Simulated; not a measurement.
Gas-phase electronic energies from the program, PBE0-D4/def2-TZVP geometries. CBS: MP2 limit from def2 TZ/QZ plus the TZ coupled-cluster correction, frozen cores. This one scheme is used for every species. DFT in def2-TZVPP. For Ge outer-core shells are correlated without core-valence functions, which leaves a few kJ/mol of doubt a bond. Scalar relativity is left out up to krypton. Each species was taken in one conformer, which may not be the lowest.

Reaction (substitution at a C–O bond): `COC=S` + `[OH][GeH]` → `C[O][GeH]` + `OC=S`

`COC=S`:

Cartesian coordinates in Å:
```
C -0.483 0.378 -0.880
O -0.441 -0.612 0.143
C 0.526 -0.492 1.037
S 0.746 -1.504 2.270
H -1.329 0.125 -1.515
H -0.632 1.372 -0.451
H 0.436 0.361 -1.472
H 1.178 0.372 0.867
```

`[OH][GeH]`:

Z-matrix (Å, degrees):
```
O
Ge 1 1.791
H 1 0.961 2 111.5
H 2 1.599 1 92.3 3 180.0
```

`C[O][GeH]`:

Z-matrix (Å, degrees):
```
C
O 1 1.407
H 1 1.096 2 111.7
H 1 1.094 2 109.5 3 120.8
H 1 1.094 2 109.4 3 -120.8
Ge 2 1.774 1 127.8 3 -0.2
H 6 1.619 2 95.3 1 0.0
```

`OC=S`:

Z-matrix (Å, degrees):
```
C
O 1 1.332
S 1 1.605 2 123.8
H 1 1.094 2 113.9 3 180.0
H 2 0.965 1 110.0 3 -180.0
```

```json
{"level": "revPBE-D4", "ΔE (kJ/mol)": "7.2"}
{"level": "r2SCAN0-D4", "ΔE (kJ/mol)": "10.6"}
```

(1) What does CCSD(T)/CBS give? (Best estimate.)

Largest T1 diagnostic among the species: 0.018.

Results:

(1) The calculation gave: +10.8 kJ/mol. The listed levels differ from it by -3.6, -0.2 kJ/mol.

Leaving LDA and LC-ωPBE aside and taking each functional with its dispersion term where it has one, the values, not all of them listed here, spread over 4.1 kJ/mol, from BLYP-D4 to PBE-QIDH. At CCSD(T), def2-SVP lies −4.6 kJ/mol from the extrapolated value and def2-TZVPP +0.6 kJ/mol.

CCSD(T)/CBS has its own doubt, a few kJ/mol and more with outer-core shells, so smaller differences from it don't rank the levels.

Wall times of runs on species here (4 to 8 atoms): revPBE-D4/def2-TZVPP single point (4 runs), 0.9 to 1.7 s each; LC-wPBE/def2-TZVPP single point (3 runs), 0.96 to 1.9 s each; PBE-D4/def2-TZVPP single point (4 runs), 0.88 to 2 s each; PBE0-D4/def2-TZVPP single point (4 runs), 1.1 to 2.4 s each; PBE0-D4/def2-TZVP relaxation (4 runs), 7.5 to 42 s each; PBE0-D4/def2-TZVP vibrational analysis (4 runs), 14 to 75 s each. They ran on 2 threads of various AMD EPYC and Intel Xeon processors (where recorded). Some hosts were shared, and the program was a development build.
